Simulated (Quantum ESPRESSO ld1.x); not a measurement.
Question: Rn V, 82 electrons, occupied as [Hg] 6p2 (the NIST ground configuration). All-electron calculation, scalar-relativistic Kohn-Sham, LDA (Slater exchange, Perdew-Zunger correlation), spin-polarised, spherical densities, point nucleus; open shells are filled with parallel spins first. Program: ld1.x of Quantum ESPRESSO 7.5. Some entries of the table are withheld. Estimate them.

| orbital | occ. | eigenvalue (hartree) | <r> (bohr) |
|---|---|---|---|
| 1s up | 1 | -3624.29 | 0.01504 |
| 1s down | 1 | -3624.29 | 0.01504 |
| 2s up | 1 | -661.342 | 0.06325 |
| 2s down | 1 | -661.341 | 0.06325 |
| 2p up | 3 | -561.017 | 0.05801 |
| 2p down | 3 | -561.015 | 0.05801 |
| 3s up | 1 | -163.405 | 0.1632 |
| 3s down | 1 | -163.404 | 0.1632 |
| 3p up | 3 | -135.053 | 0.1660 |
| 3p down | 3 | -135.051 | 0.1660 |
| 3d up | 5 | -107.909 | 0.1506 |
| 3d down | 5 | -107.907 | 0.1506 |
| 4s up | 1 | -40.1578 | 0.3568 |
| 4s down | 1 | -40.1555 | 0.3568 |
| 4p up | 3 | -30.8766 | 0.3819 |
| 4p down | 3 | -30.8741 | 0.3819 |
| 4d up | 5 | -20.6968 | 0.3989 |
| 4d down | 5 | -20.6941 | 0.3989 |
| 4f up | 7 | -9.59340 | 0.4071 |
| 4f down | 7 | -9.59045 | 0.4070 |
| 5s up | 1 | -9.02527 | 0.7675 |
| 5s down | 1 | -9.01907 | 0.7674 |
| 5p up | 3 | -6.30224 | 0.8692 |
| 5p down | 3 | -6.29509 | 0.8685 |
| 5d up | 5 | -3.29712 | 1.068 |
| 5d down | 5 | -3.28335 | 1.063 |
| 6s up | 1 | -2.31338 | (1) |
| 6s down | 1 | -2.26346 | (2) |
| 6p up | 2 | -1.68199 | (3) |
| 6p down | 0 | -1.62496 | (4) |
| 7s up | 0 | -0.94989 | 3.471 |
| 5f up | 0 | -0.93599 | 2.066 |
| 7s down | 0 | -0.92312 | 3.536 |
| 5f down | 0 | -0.89069 | 2.066 |

Answer: 
(1) 6s up <r> (bohr): 1.744
(2) 6s down <r> (bohr): 1.735
(3) 6p up <r> (bohr): 2.081
(4) 6p down <r> (bohr): 2.083

Cost: the run behind this took 1.1 s on one thread (processor not recorded).
